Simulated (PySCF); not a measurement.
A series of derivatives of COC[SiH2][SiH3]

Parent skeleton `[CH3:1][O:2][CH2:3][SiH2:4][SiH3:5]`; one hydrogen on atom 5 is replaced by X. Hydrogens on one atom are averaged.

How the numbers were obtained: GFN2-xTB geometry, σ from GIAO-PBE0/pcSseg-1, in PySCF 2.14.0 with density-fitted response routines (one computed conformer, non-relativistic Hamiltonian, averaged over atoms made equivalent by symmetry, fast rotation or ring inversion, gas phase).

δ = σ(ref) − σ, references computed at the same level: 13C (σref 186.93), 29Si (σref 349.16), 1H (σref 31.72) vs TMS; 17O (σref 336.08) against H2O.

Parent (X = H): C1 65.4, O2 15.4, C3 63.1, Si4 -73.5, Si5 -118.7, H(C1) 3.53, H(C3) 3.32, H(Si4) 3.99, H(Si5) 3.40 ppm. Effects are Δδ = δ(X) − δ(H), positive for deshielding.

Known members:
```csv
X,C1,O2,C3,Si4,Si5,H(C1),H(C3),H(Si4),H(Si5)
OCOCH3,-0.9,+2.7,+1.1,+6.0,+89.9,-0.09,+0.06,+0.33,+1.55
```

Four more derivatives gave (Δδ, ppm):
```csv
compound,C1,O2,C3,Si4,Si5,H(C1),H(C3),H(Si4),H(Si5)
1,-0.8,+8.2,-1.1,+13.4,+39.3,-0.04,-0.06,+0.27,+0.69
2,-2.1,+7.7,-4.1,+6.1,+27.6,-0.25,-0.20,+0.11,+0.67
3,-0.9,+10.0,-0.9,+9.3,+70.5,-0.07,-0.03,+0.25,+0.92
4,+0.1,-0.5,+1.2,-4.2,+82.9,-0.11,+0.06,+0.18,+1.74
```

Q: Their substituents are CH2CF3, CHCl2, CHO, N(SiH3)2. Which is which?

A: 1: X = CH2CF3 (COC[SiH2][SiH2]CC(F)(F)F); 2: X = CHO (COC[SiH2][SiH2]C=O); 3: X = CHCl2 (COC[SiH2][SiH2]C(Cl)Cl); 4: X = N(SiH3)2 (COC[SiH2][SiH2]N([SiH3])[SiH3]).

Experimental scales use liquid or dissolved standards, which lie at an offset from isolated H2O (liquid H2O: subtract about 36 ppm).

Time and hardware: 6 timed runs behind this (PBE0/pcSseg-1 NMR shielding; inputs of 15 to 23 atoms) needed 12 s to 1.8 min of wall time each (median 93 s), on one thread of Arm Neoverse N1 (where recorded). Some hosts were shared, so the times are rough.
